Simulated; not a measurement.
Consider the ligand exchange at the Si–O bond: `CCO[SiH3]` + `CO[SiH](O)O` → `CO[SiH](O)O[SiH3]` + `CCO`.

Computed with an electronic-structure code on PBE0-D4/def2-TZVP structures; ΔE is electronic, products minus reactants. CBS: MP2 limit from def2 TZ/QZ plus the TZ coupled-cluster correction, frozen cores. Functionals use def2-TZVPP. B3LYP here is the variant with VWN-RPA as its local correlation; programs differ in this. One conformer a species, not always the lowest.

```csv
level,ΔE (kJ/mol),difference from CCSD(T)/CBS
PBE-D4,-11.9,3.3
r2SCAN-D4,-13.8,1.4
B3LYP-D4,-15.7,-0.5
ωB97X-V,-14.3,0.9
ωB97M-V,-13.8,1.4
PBE,-10.5,4.7
r2SCAN,-13.3,1.9
PBE0,-13.2,2.0
HF/def2-TZVPP,-20.1,-4.9
MP2/def2-TZVPP,-13.3,1.9
CCSD/def2-TZVPP,-15.9,-0.7
CCSD(T)/def2-TZVPP,-14.9,0.3
HF/def2-QZVPP,-21.0,-5.8
SCS-MP2/def2-QZVPP,-15.2,0.0
HF/CBS(def2),-21.1,-5.9
CCSD/CBS(def2),-16.3,-1.1
CCSD(T)/CBS,-15.2,0
```

Largest T1 diagnostic among the species: 0.011.

In def2-TZVPP, CCSD(T) changes the Hartree–Fock value by +5.2 kJ/mol (the triples alone add +1.1 kJ/mol) and MP2 changes it by +6.8 kJ/mol.

CCSD(T)/CBS has its own doubt, a few kJ/mol and more with outer-core shells, so smaller differences from it don't rank the levels.

Wall times of runs on species here (9 to 14 atoms): PBE-D4/def2-TZVPP single point (4 runs), 2.1 to 2.9 s each on 2 to 4 threads, plus one NVIDIA H100 GPU for one of the runs; PBE0-D4/def2-TZVP vibrational analysis (3 runs), 63 s to 2.6 min each on 2 to 4 threads. They ran on AMD EPYC 7R13 or Arm Neoverse V1 (where recorded). Some hosts and some GPUs were shared, and the program was a development build.
